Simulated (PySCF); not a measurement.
H6Al2O4, singlet, at the geometry of the source list, with bond 7-6 at 1.5 times its length; PBE0/STO-3G run with PySCF.

PySCF was given this input:
```python
from pyscf import gto, scf, dft

mol = gto.Mole()
mol.atom = '''
    Al    1.266300   -0.061900   -0.022200
    Al   -1.271500    0.060800    0.027000
    H    -0.057300    1.227500    0.023900
    O     2.015800   -0.002900    1.430800
    H     2.377700    0.039300    2.300900
    O     1.953600    0.017400   -1.505100
    H     2.411700    0.045150   -2.844450
    H     0.053000   -1.223800   -0.006600
    O    -1.977700   -0.035400    1.499800
    H    -2.267600   -0.076500    2.397300
    O    -2.010000    0.016000   -1.432300
    H    -2.341300    0.003600   -2.315500
'''
mol.basis = 'sto-3g'
mol.charge = 0
mol.spin = 0
mol.verbose = 4
mol.build()

mf = dft.RKS(mol)
mf.xc = 'pbe0'
mf.kernel()
mo_i, mo_e, stable_i, stable_e = mf.stability(internal=True, external=True, return_status=True, nroots=6, tol=1e-6)
print('internally stable:', stable_i, ' externally stable:', stable_e)
if not stable_e:
    umf = mf.to_uhf() if not hasattr(mf, 'xc') else mf.to_uks()
    umf.scf_summary = {}
    umf.kernel(umf.make_rdm1(mo_e, umf.mo_occ))
```

It wrote (shortened):

```
PySCF version 2.14.0

[INPUT] verbose = 4
[INPUT] num. atoms = 12
[INPUT] num. electrons = 64
[INPUT] charge = 0
[INPUT] spin (= nelec alpha-beta = 2S) = 0
[INPUT] symmetry False subgroup None
[INPUT] Mole.unit = angstrom
[INPUT] Symbol           X                Y                Z      unit          X                Y                Z       unit  Magmom
[INPUT]  1 Al     1.266300000000  -0.061900000000  -0.022200000000 AA    2.392960191537  -0.116974047111  -0.041951919965 Bohr   0.0
[INPUT]  2 Al    -1.271500000000   0.060800000000   0.027000000000 AA   -2.402786767384   0.114895348374   0.051022605363 Bohr   0.0
[INPUT]  3 H     -0.057300000000   1.227500000000   0.023900000000 AA   -0.108281306938   2.319638817904   0.045164454377 Bohr   0.0
[INPUT]  4 O      2.015800000000  -0.002900000000   1.430800000000 AA    3.809309921898  -0.005480205761   2.703820139028 Bohr   0.0
[INPUT]  5 H      2.377700000000   0.039300000000   2.300900000000 AA    4.493201806378   0.074266236695   4.348070840012 Bohr   0.0
[INPUT]  6 O      1.953600000000   0.017400000000  -1.505100000000 AA    3.691768956950   0.032881234567  -2.844226790083 Bohr   0.0
[INPUT]  7 H      2.411700000000   0.045150000000  -2.844450000000 AA    4.557452494614   0.085321134524  -5.375231475019 Bohr   0.0
[INPUT]  8 H      0.053000000000  -1.223800000000  -0.006600000000 AA    0.100155484602  -2.312646831243  -0.012472192422 Bohr   0.0
[INPUT]  9 O     -1.977700000000  -0.035400000000   1.499800000000 AA   -3.737311356552  -0.066896304810   2.834211241623 Bohr   0.0
[INPUT] 10 H     -2.267600000000  -0.076500000000   2.397300000000 AA   -4.285142960064  -0.144564048529   4.530240438420 Bohr   0.0
[INPUT] 11 O     -2.010000000000   0.016000000000  -1.432300000000 AA   -3.798349510376   0.030235617993  -2.706654728215 Bohr   0.0
[INPUT] 12 H     -2.341300000000   0.003600000000  -2.315500000000 AA   -4.424415775444   0.006803014048  -4.375660841430 Bohr   0.0

nuclear repulsion = 359.014854086603
number of shells = 28
number of NR pGTOs = 132
number of NR cGTOs = 44
basis = sto-3g
ecp = {}

******** <class 'pyscf.dft.rks.RKS'> ********
method = RKS
initial guess = minao
damping factor = 0
level_shift factor = 0
DIIS = <class 'pyscf.scf.diis.CDIIS'>
diis_start_cycle = 1
diis_space = 8
diis_damp = 0
SCF conv_tol = 1e-09
SCF conv_tol_grad = None
SCF max_cycles = 50
direct_scf = True
direct_scf_tol = 1e-13
XC library pyscf.dft.libxc version 7.1.2
    S. Lehtola, C. Steigemann, M. J. T. Oliveira, and M. A. L. Marques,  SoftwareX 7, 1–5 (2018)
XC functionals = pbe0
    C. Adamo and V. Barone,  J. Chem. Phys. 110, 6158 (1999)
    M. Ernzerhof and G. E. Scuseria,  J. Chem. Phys. 110, 5029 (1999)
radial grids:
    Treutler-Ahlrichs [JCP 102, 346 (1995); DOI:10.1063/1.469408] (M4) radial grids

becke partition: Becke, JCP 88, 2547 (1988); DOI:10.1063/1.454033
pruning grids: <function nwchem_prune>
grids dens level: 3
symmetrized grids: False
atomic radii adjust function: <function treutler_atomic_radii_adjust>
small_rho_cutoff = 0
Set gradient conv threshold to 3.16228e-05
Initial guess from minao.
tot grids = 153536
init E= -779.050358304339
cycle= 1 E= -778.138940593123  delta_E= 0.911  |g|= 1.17  |ddm|= 4.14
cycle= 2 E= -777.173671730086  delta_E= 0.965  |g|= 2.01  |ddm|= 4.76
cycle= 3 E= -778.597479693564  delta_E= -1.42  |g|= 0.432  |ddm|= 3.85
cycle= 4 E= -778.664140806361  delta_E= -0.0667  |g|= 0.128  |ddm|= 0.895
cycle= 5 E= -778.670175923599  delta_E= -0.00604  |g|= 0.0266  |ddm|= 0.235
cycle= 6 E= -778.670489758345  delta_E= -0.000314  |g|= 0.00544  |ddm|= 0.0555
cycle= 7 E= -778.670502481843  delta_E= -1.27e-05  |g|= 0.00162  |ddm|= 0.0126
cycle= 8 E= -778.670503939426  delta_E= -1.46e-06  |g|= 0.000413  |ddm|= 0.00449
cycle= 9 E= -778.67050405024  delta_E= -1.11e-07  |g|= 9.41e-05  |ddm|= 0.00128
cycle= 10 E= -778.670504055684  delta_E= -5.44e-09  |g|= 2.79e-05  |ddm|= 0.000316
cycle= 11 E= -778.670504056016  delta_E= -3.32e-10  |g|= 1.04e-05  |ddm|= 6.99e-05
Extra cycle  E= -778.670504056025  delta_E= -9.09e-12  |g|= 9.9e-06  |ddm|= 3.22e-05
converged SCF energy = -778.670504056025
rhf_internal: lowest eigs of H = [0.5579104  0.58576275 0.64947021 0.66597661 0.68838631 0.74173763]
<class 'pyscf.dft.rks.RKS'> wavefunction is stable in the internal stability analysis
rhf_real2complex: lowest eigs of H = [0.08566349 0.08916667 0.15586044 0.1625807  0.16381269 0.17014748]
<class 'pyscf.dft.rks.RKS'> wavefunction is stable in the real -> complex stability analysis
rhf_external: lowest eigs of H = [0.04526432 0.04814845 0.1099037  0.14931159 0.15866806 0.16263025]
<class 'pyscf.dft.rks.RKS'> wavefunction is stable in the RHF/RKS -> UHF/UKS stability analysis
internally stable: True  externally stable: True
```
